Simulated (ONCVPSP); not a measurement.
**Before and after: ONCV potential for neptunium (Np)**

```
Element                 : neptunium
Generator               : ONCVPSP 4.0.1
Type                    : optimised norm-conserving Vanderbilt (ONCV)
Functional              : PBEsol
Relativity              : scalar-relativistic
Frozen core             : [Rn]
Valence charge          : 7
Reference configuration : 5f4 6d2 7s1
Partial waves           : 7s: rc 3.75 bohr, ncon 4, nbas 7, qcut 1.3 1/bohr, 2 projectors, debl 3.4 Ha; p scattering state at 0.19 Ha: rc 4.05 bohr, ncon 4, nbas 7, qcut 1.6 1/bohr, 2 projectors, debl 2.6 Ha; 6d: rc 3.35 bohr, ncon 3, nbas 7, qcut 5.3 1/bohr, 2 projectors, debl 0.5 Ha; 5f: rc 1.15 bohr, ncon 4, nbas 7, qcut 8.5 1/bohr, 2 projectors, debl 1.6 Ha
Local potential         : polynomial inside 1.05 bohr (lpopt 5, dvloc0 0 Ha)
Core correction         : polynomial model core, fcfact 0.15
```

In the p channel the program set the typed energies aside and used 0.050, 2.650 Ha.

All-electron outer shells of the reference configuration (PBEsol, scalar-relativistic, ld1.x):

```csv
shell,level (eV),outermost node (bohr),outermost maximum (bohr)
6p,-23.23,0.87,1.58
7s,-4.02,1.71,3.46
5f,-3.49,0.43,1.02
6d,-1.84,1.05,2.41
```

Change: all radii but the core radius scaled by about 1.29 (s 4.86, p 5.24, d 4.34, f 1.48 bohr); local potential polynomial inside 1.36 bohr (lpopt 5, dvloc0 0 Ha).

Cutoffs: the cutoffs (Ha) at which the residual kinetic energy of the hardest occupied pseudo-wave falls to 1 and 0.1 mHa per electron; they do not see the model core or the augmentation charge, which bear on the density cutoff. Errors are all-electron minus pseudo energies relative to the spin-unpolarised reference configuration.

Problem. Predict the effect on cutoff, ghosts and configuration errors.

Solution. The potential gets softer (140 Ha and 161 Ha → 70 Ha and 93 Ha); the bound ghosts move from f, p, s to p, s; the lowest positive-energy flag moves from d at 2.7 eV to p at 70.0 eV; the number of tests with a reliable result goes from 3 to 4; of the 3 tests that both files solve, the error grows in 3 and shrinks in 0 by more than 15 % and 0.3 meV (median size 17.3 → 44.9 meV). A larger radius leaves more room for a smooth pseudo-wave, so fewer plane waves are needed. More of the atom is replaced by a form fitted at one configuration, so other configurations suffer.

| quantity | base | changed |
| --- | --- | --- |
| cutoff, loose | 140 Ha | 70 Ha |
| cutoff, tight | 161 Ha | 93 Ha |
| loose cutoff by channel | s 5.9 Ha, d 4.9 Ha, f 140 Ha | s 1.3 Ha, d 4.7 Ha, f 70 Ha |
| bound ghosts | s, p, f | s, p |
| GHOST(+) flags under 300 eV | d at 2.7 eV, p at 22.5 eV, s at 113.8 eV | p at 70.0 eV, d at 220.5 eV |
| tests with a reliable result | 3 of 4 | 4 of 4 |
| error for 5f4 6d1 7s2, meV [ΔE -2.12 eV] | +3.2 | +27 |
| error for 5f4 6d1 7s1, meV [ΔE 4.74 eV] | -17 | -45 |
| error for 5f4 6d1 7s0, meV [ΔE 16.97 eV] | -101 | -206 |
| rms error of d²Exc/dni dnj with the model core, mHa | 9.97 | 10.05 |

 A true bound ghost makes a file unfit for plane-wave use even where its test errors are small: the radial tests pick states by their node count and pass the ghost by.

Time and hardware: of two timed runs behind this, the shorter took 8.7 s of wall time and the longer 9.8 s, on one thread (processor not recorded).
